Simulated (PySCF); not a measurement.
Input for PySCF:
```python
from pyscf import gto, scf, dft, solvent

mol = gto.Mole()
mol.atom = '''
    I    -0.000000   -0.000000   -0.029098
    H     0.000000    0.000000    1.542181
'''
mol.basis = 'def2-svpd'
mol.ecp = {'I': 'def2-svpd'}
mol.charge = 0
mol.spin = 0
mol.verbose = 4
mol.build()

mf = dft.RKS(mol)
mf.xc = 'm062x'
mf = mf.PCM()
mf.with_solvent.method = 'C-PCM'
mf.with_solvent.eps = 2.3741
mf.kernel()
mf.analyze()
```

Question: What does this run give for the total energy, number of basis functions, nuclear repulsion energy, HOMO energy, dipole moment?

Answer: 
| Item | Value |
|---|---|
| total energy | -298.2163 Eh |
| number of basis functions | 43 |
| nuclear repulsion energy | 8.4195 Eh |
| HOMO energy | -9.05 eV |
| dipole moment | 0.66 D |
